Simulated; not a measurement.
Reactions of CH8FNSi2 (`CN([SiH3])[SiH2]F`).

Calculated with an electronic-structure code (gas phase, PBE0-D4/def2-TZVP geometries, no zero-point term in ΔE). CBS: MP2 limit from def2 TZ/QZ plus the TZ coupled-cluster correction, frozen cores. This one scheme is used for every species, atoms too. DFT in def2-TZVPP. No spin–orbit coupling; open shells (•) take unrestricted orbitals. Spin–orbit coupling would lower the free atoms: a little for F. For Br, Ge outer-core shells are correlated without core-valence functions, so the limit isn't a true one: a few kJ/mol of doubt a bond, and 10 to 20 or more in all where bonds break to atoms. Scalar relativity is left out up to krypton. One conformer a species, not always the lowest.

```
                                                                              reaction  B2PLYP (kcal/mol)  PBE-D4 (kcal/mol)  HF/CBS(def2) (kcal/mol)  CCSD(T)/CBS(def2) (kcal/mol)
               `CN([SiH3])[SiH2]F` + `N[SiH](F)Br` → `CN[SiH](F)Br` + `F[SiH2]N[SiH3]`               -1.2               -0.7                     -2.4                          -0.9
                               `CN([SiH3])[SiH2]F` + `OCF` → `FCO[SiH2]F` + `CN[SiH3]`               -6.7               -4.0                    -10.0                          -5.2
`CN([SiH3])[SiH2]F` + `[OH][GeH]([OH])[OH]` → `[OH][GeH]([OH])[O][SiH3]` + `CN[SiH2]F`              -13.1              -10.4                    -16.9                         -11.9
                 `CN([SiH3])[SiH2]F` + `CN[SiH2]F` → `CN([SiH2]F)[SiH2]F` + `CN[SiH3]`                2.0                2.0                      1.7                           1.9
                                        `CN([SiH3])[SiH2]F` → F• + `CN([SiH2])[SiH3]`•              156.5              155.5                    122.3                         160.8
                                   `CN([SiH3])[SiH2]F` + H₂ → `CN([SiH3])[SiH3]` + H–F               33.0               30.9                     32.6                          32.2
```

Largest T1 diagnostic: 0.015, for `CN([SiH2])[SiH3]`•.

Wall times of runs on species here (2 to 13 atoms): PBE-D4/def2-TZVPP single point (15 runs), 0.1 to 13 s each on 2 to 4 threads, plus one NVIDIA H100 GPU for one of the runs; PBE0-D4/def2-TZVP vibrational analysis (12 runs), 0.15 s to 3.2 min each on 2 to 4 threads, plus one NVIDIA H100 GPU for one of the runs. They ran on various AMD EPYC, Arm Neoverse and Intel Xeon processors (where recorded). Some hosts and some GPUs were shared, so the times are rough. The program was a development build.
